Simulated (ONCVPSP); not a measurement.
**Hardness and transferability of assorted potentials**

Generated with ld1.x 7.5 (TM, RRKJ, ultrasoft, PAW), atompaw 4.2 or ONCVPSP 4.0.1. The cutoff is in Ry: for ld1.x and atompaw files where the sum of valence levels is converged to 10 mRy in a Bessel basis, for ONCV files where the hardest occupied wave has 1 mHa per electron of residual kinetic energy. The error is the largest all-electron minus pseudo excitation energy over each file’s own test configurations (ionisations up to +4, promotions, holes and added fractions of an electron), all of which were solved. The labels leave out finer settings (local radius, basis sizes, second energies), which also bear on the numbers. Spin-polarised tests are not counted. The rows are a selection from randomly drawn settings: files with unsolved tests, undetermined cutoffs or missed reference levels are left out.

A true bound ghost makes a file unfit for plane-wave use even where its test errors are small: the radial tests pick states by their node count and pass the ghost by.

```csv
element,potential,cutoff (Ry),largest error (meV),bound ghosts
Cr,"ONCV, PBE, scalar-relativistic, rc 1.75/1.40/2.00 (spd), local smoothed, core correction yes, reference 3s2 3p6 3d4 4s2, qcut 7.4/10.2/8.5, projectors 2/2/2",55,-588,none
Ge,"ONCV, PBE, scalar-relativistic, rc 1.75/1.45/0.75 (spd), local d, core correction no, reference 3d10 4s1, qcut 3.4/6/19.7, projectors 2/2/0",311,-68,"s, p"
Br,"ONCV, PBE, scalar-relativistic, rc 1.10/0.95/0.70 (spd), local smoothed, core correction yes, reference 3s2 3p6 3d10 4s2 4p4.5, qcut 10.1/11.6/27.1, projectors 3/2/2",510,-3.0,none
Os,"ONCV, BLYP, scalar-relativistic, rc 1.70/1.55/2.00 (spd), local smoothed, core correction yes, reference 5s2 5p6 5d7 6s1, qcut 7/10.7/7.5, projectors 2/2/1",67,-4.7,none
U,"ONCV, PBE, scalar-relativistic, rc 2.25/3.25/3.70/1.55 (spdf), local smoothed, core correction no, reference 5f3 6s2 6p6 6d1 7s1.5 7p0.5, qcut 5.6/4.4/3.4/12.4, projectors 3/2/3/2",98,-26,"s, p"
```

Question: Fill in the row for Ge: ONCV, LDA (Perdew-Wang 92), scalar-relativistic, rc 1.55/1.55 (sp), local p, core correction yes, reference 4s2 4p2, qcut 5.1/6.4, projectors 3/0.

Answer: cutoff 18 Ry, largest error -705 meV, bound ghosts: s.

Question: Fill in the row for S: ONCV, PBE, non-relativistic, rc 0.80/0.65 (sp), local smoothed, core correction yes, reference 2s2 2p6 3s2 3p4, qcut 14.8/24.7, projectors 2/2.

Answer: cutoff 424 Ry, largest error +6.0 meV, bound ghosts: none.

Question: Fill in the row for Yb: ONCV, LDA (Perdew-Wang 92), scalar-relativistic, rc 1.65/1.35/2.70 (spd), local smoothed, core correction no, reference 5s2 5p6 5d1 6s1.5, qcut 7.5/6.3/6.4, projectors 2/2/2.

Answer: cutoff 56 Ry, largest error +10 meV, bound ghosts: none.

Timing: 8 timed runs behind this needed 2.3 to 7.1 s of wall time each (median 3.9 s), on one thread (processor not recorded).
